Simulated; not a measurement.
All-electron atom: Es XXII in [Xe] 4f14 5d10 (the NIST ground configuration). Method: scalar-relativistic Kohn-Sham, LDA (Slater exchange, Perdew-Wang correlation), spin-polarised, spherical densities, point nucleus; computed with a radial shooting solver on a logarithmic mesh with Libxc functionals.

Normalised radial functions P(r) = r R(r), r in bohr:

```
   r/bohr * 4f, o 5s, + 5d (the largest magnitude, 1.9, reaches the edge; | marks zero, & curves that meet)
0.0005831                             & o
0.0007715                             & o
 0.001021                             &  o
  0.00134                             &  o
 0.001773                             &   o
 0.002327                             &   o
 0.003079                             &    o
 0.004074                             &    o
 0.005348                             &    o
 0.007075                             &   o
 0.009287                             &  o
  0.01229                             &o
  0.01626                           o *+
  0.02134                        o    *+
  0.02824                      o      *  +
  0.03706                      o      |*  +
  0.04904                          o  | *   +
  0.06489                             |   &   +
  0.08517                             |      *+o
   0.1127                             |    +   o  *
   0.1479                            &|                  *
   0.1957                 o  +        |                        *
    0.259                 &           |                          *
   0.3399                        +    | o                     *
   0.4497                             |        +      *  o
   0.5903                             |       *          +   o
    0.781                             |  *          o    +
    1.033                             |*   o    +
    1.356                             *o +
    1.795                             &+
    2.356                             &
    3.117                             &
```

4f: eigenvalue -1010.5 eV, 0 radial nodes, <r> = 0.308 bohr, 90 % of the charge inside 0.471 bohr. 5s: eigenvalue -872.52 eV, 4 radial nodes at r = 0.0134, 0.0562, 0.146, 0.329 bohr, <r> = 0.566 bohr, 90 % of the charge inside 0.793 bohr. 5d: eigenvalue -567.90 eV, 2 radial nodes at r = 0.141, 0.376 bohr, <r> = 0.700 bohr, 90 % of the charge inside 0.997 bohr.

Run time: the run behind this took 0.32 s on one thread (processor not recorded).
